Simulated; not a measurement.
Reactions of `[F][SnH2][SH]`.

Isolated molecules relaxed with PBE0-D4/def2-TZVP; ΔE leaves out vibrations. CBS: MP2 limit from def2 TZ/QZ plus the TZ coupled-cluster correction, frozen cores. This one scheme is used for every species. def2 core potentials past Kr. For As, Sn outer-core shells are correlated without core-valence functions, which leaves a few kJ/mol of doubt a bond. Scalar relativity is left out up to krypton. Each species was taken in one conformer, which may not be the lowest.

Task: Order these by ΔE at CCSD(T)/CBS, lowest first. (Estimate.)
A. `[F][SnH2][SH]` + `[AsH3]` → `[F][SnH2][AsH2]` + H₂S
B. `[F][SnH2][SH]` + `B[SiH2]C[SiH3]` → `[SiH3][CH2][SnH2][SH]` + `B[SiH2]F`
C. `[F][SnH2][SH]` + `C[SiH3]` → `C[SiH2][SnH2][SH]` + H–F
D. `[F][SnH2][SH]` + H₂O → `[OH][SnH2][F]` + H₂S

Result: B (-0.65 eV), A (+0.05 eV), C (+0.26 eV), D (+0.41 eV).

Largest T1 diagnostic: 0.014, for `[OH][SnH2][F]`.

Wall times of runs on species here: PBE0-D4/def2-TZVP vibrational analysis (9 runs), 0.8 s to 2.9 min each. They ran on 2 to 4 threads of various AMD EPYC, Arm Neoverse and Intel Xeon processors (where recorded). Some shared hosts; development build.
